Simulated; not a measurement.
Someone proposes this structure and relaxes it. [TiI3]+ (intended: SMILES [I][Ti+]([I])[I]), bond Ti1-I2 stretched by 1.4 A.

```xyz
4

Ti    -0.1524     0.6248     0.8603
I     -2.3273    -2.3203    -0.8410
I      0.2829     2.2256    -1.1890
I      2.1969    -0.5300     1.1696
```
Charge +1, spin multiplicity 1.

Problem. Describe the outcome of relaxing it with B3LYP (VWN5)/def2-TZVP with def2 ECPs, restricted.

Solution. After 8 energy evaluations the energy has fallen by 80.0 kcal/mol and the intended bonds are there. Against the start: Newly counted as bonds: Ti1–I2 (4.04 → 2.49 Å). The end point (C3v): minimum.

Final geometry:
```xyz
4

Ti    -0.2336     0.1702     0.3886
I     -1.7061    -1.6208    -0.5168
I      0.0008     2.1268    -1.1321
I      1.9389    -0.6760     1.2602
```

Bonds are judged by distance (1.2 times the sum of covalent radii, 1.32 for bridging hydrogen, 1.5 where pieces are held stiffly; atoms across a flat four-ring of two O, N, S or halogen bridges, and doubly bridged s-block atoms, are not joined).
